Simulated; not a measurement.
The nuclear charge of the lawrencium ion Lr2+ is varied continuously with 101 electrons held in [Rn] 5f14 7s1. All-electron calculation, Dirac Kohn-Sham, PBE, spin-unpolarised, spherical densities, finite nucleus; Fermi nuclear charge, rms radius 5.95 fm (estimated from 0.836 A^(1/3) + 0.57 fm). Program: a radial shooting solver on a logarithmic mesh with Libxc functionals. By the Hellmann-Feynman theorem dE/dZ = E(electron-nucleus)/Z, the electronic potential at the nucleus (averaged over a nucleus of fixed radius).

| Z | E (hartree) | E(electron-nucleus)/Z (hartree) | HOMO | e(HOMO) (eV) | <r> HOMO (bohr) |
|---|---|---|---|---|---|
| 102.5 | -37240.0099 | -966.852 | 7s1/2 | -13.820 | 3.184 |
| 102.6 | -37336.7884 | -968.719 | 7s1/2 | -14.671 | 3.144 |
| 102.7 | -37433.7539 | -970.590 | 7s1/2 | -15.536 | 3.105 |
| 102.8 | -37530.9066 | -972.465 | 7s1/2 | -16.415 | 3.068 |
| 102.9 | -37628.2469 | -974.343 | 7s1/2 | -17.306 | 3.032 |
| 103 | -37725.7753 | -976.225 | 7s1/2 | -18.211 | 2.998 |
| 103.1 | -37823.4919 | -978.110 | 7s1/2 | -19.129 | 2.965 |
| 103.2 | -37921.3974 | -979.999 | 7s1/2 | -20.059 | 2.933 |
| 103.3 | -38019.4919 | -981.892 | 7s1/2 | -21.001 | 2.902 |
| 103.4 | -38117.7759 | -983.789 | 7s1/2 | -21.956 | 2.872 |
| 103.5 | -38216.2498 | -985.689 | 7s1/2 | -22.923 | 2.843 |
| 103.6 | -38314.9139 | -987.594 | 7s1/2 | -23.901 | 2.815 |
| 103.7 | -38413.7687 | -989.502 | 7s1/2 | -24.892 | 2.788 |
| 103.8 | -38512.8145 | -991.414 | 7s1/2 | -25.894 | 2.762 |
| 103.9 | -38612.0517 | -993.331 | 7s1/2 | -26.908 | 2.737 |
| 104 | -38711.4807 | -995.251 | 7s1/2 | -27.933 | 2.712 |

The central difference of E at Z = 103 is -976.225 hartree, to compare with the third column; the second derivative is -18.8 hartree.

Timing: 16 timed runs behind this took 0.26 s of wall time each, on one thread (processor not recorded).
